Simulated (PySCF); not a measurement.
From one molecule to another.

First species: C3H8ClFSi2.
Structure used (GFN2-xTB), in Å, numbered top down from 1:
```xyz
15
C3H8ClFSi2 angstrom
C     -2.0985   -0.7648    0.3343
Si    -1.2658    0.6941   -0.5514
Cl    -0.6806    0.1442   -2.4104
C      0.2608    1.2636    0.4289
F     -0.0055    2.4243    1.1113
C      1.4743    0.7451    0.5610
Si     2.1345   -0.8144   -0.2528
H     -1.3981   -1.5784    0.5049
H     -2.4923   -0.4630    1.3001
H     -2.9244   -1.1583   -0.2515
H     -2.1479    1.8545   -0.6671
H      2.1693    1.2881    1.1930
H      3.0857   -1.4109    0.6902
H      2.8226   -0.4448   -1.4903
H      1.0614   -1.7713   -0.5222
```

Second species: C5H8S.
InChI=1S/C5H8S/c1-2-3-4-5-6/h4H,2-3H2,1H3

Levels: CAM-B3LYP/def2-SVPD for dipole moment, HOMO energy, LUMO energy, HOMO–LUMO gap, static isotropic polarisability and electronic spatial extent ⟨r²⟩ about the centre of nuclear charge; TDDFT CAM-B3LYP/def2-SVPD for lowest singlet excitation; TDA CAM-B3LYP/def2-SVPD for lowest triplet excitation (Tamm–Dancoff); GFN2-xTB for rotational constant A and rotational constant C. Geometries: GFN2-xTB. Each structure is a single optimised conformer of the isolated species, non-relativistic unless stated. Electronic properties by PySCF.

The conformers computed, where there is a choice (atom-mapped SMILES and torsion angles):
- `[CH3:1][Si@H:2]([Cl:3])/[C:4]([F:5])=[CH:6]\[SiH3:7]`: C1–Si2–C4–F5 -104°
- `[CH3:1][CH2:2][CH2:3][CH:4]=[C:5]=[S:6]`: C1–C2–C3–C4 -65°, C2–C3–C4–C5 113°

Q: Which has the higher ⟨r²⟩?

A: The first: 1510 bohr² against 1017 bohr², a difference of 493 bohr².

Q: Which has the higher HOMO–LUMO gap?

A: The first: 9.21 eV against 6.59 eV, a difference of 2.62 eV.

Q: Which of the two has the higher HOMO energy, and by how much?

A: The second: -7.51 eV against -9.16 eV, a difference of 1.65 eV.

Q: Which of the two has the higher rotational constant A, and by how much?

A: The second: 6.462 GHz against 1.408 GHz, a difference of 5.054 GHz.

Q: Which of the two has the higher rotational constant C, and by how much?

A: The second: 1.146 GHz against 0.837 GHz, a difference of 0.309 GHz.

Q: Which has the higher LUMO energy?

A: The first: 0.05 eV against -0.92 eV, a difference of 0.97 eV.

Q: Which has the higher S1 energy?

A: The first: 6.33 eV against 2.37 eV, a difference of 3.96 eV.

Q: Which of the two has the higher T1 energy, and by how much?

A: The first: 3.94 eV against 2.04 eV, a difference of 1.90 eV.

On the first: The 8 singlets span 6.33 to 8.13 eV, and their oscillator strengths add up to 0.34. No computed singlet falls in the visible range (750 to 380 nm, 1.65 to 3.26 eV); S1 lies 3.07 eV above its blue end.

On the second: The principal polarisabilities are 63.3, 69.5 and 121.2 au; their mean is the isotropic value.

Cost: of two timed runs behind this (TDDFT CAM-B3LYP/def2-SVPD; inputs of 14 to 15 atoms), the shorter took 27 s of wall time and the longer 1.9 min, on one thread of Intel Xeon at 2.5 GHz (where recorded). Some hosts were shared, so the times are rough.
